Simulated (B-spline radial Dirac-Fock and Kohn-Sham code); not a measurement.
## Total and shell-resolved photoionisation of B⁺

System: B⁺, [He] 2s2.

These are calculated numbers from a radial B-spline solver; the model is Dirac-Hartree-Slater photoionisation with all multipoles and Dirac-Fock thresholds.

Computed thresholds (eV): K 217.7, L1 23.45.

```
photon energy (eV)  total (b)  K (%)  L (%)
              37.7  1.376e+06      –  100.0
              40.1  1.263e+06      –  100.0
              42.6  1.157e+06      –  100.0
              53.9     801500      –  100.0
              74.5     469300      –  100.0
              75.8     454700      –  100.0
               164      97360      –  100.0
               171      88750      –  100.0
               234  1.132e+06   96.2    3.8
               821      40470   95.6    4.4
              2200       2170   95.2    4.8
              2910      920.9   95.2    4.8
              5970      96.15   95.0    5.0
              7890      39.19   95.0    5.0
              8570      29.98   95.0    5.0
             18900      2.237   94.9    5.1
             24300     0.9701   94.9    5.1
             29700     0.4966   94.9    5.1
             36900     0.2402   94.9    5.1
             65500    0.03503   94.9    5.1
             69700    0.02844   94.9    5.1
             95500   0.009901   94.9    5.1
            103000   0.007692   94.9    5.1
            108000   0.006567   94.9    5.1
```

**Question.** With what power of the photon energy does the total fall between 103000 and 108000 eV?

**Answer.** As E^-3.33. The non-relativistic Born limit for an s electron far above threshold is E^-3.5; near threshold and at relativistic energies the fall is slower.

Run: 2.4 s of CPU time on 1 thread of Intel(R) Xeon(R) Platinum 8488C (shared host), peak memory 0.29 GiB.
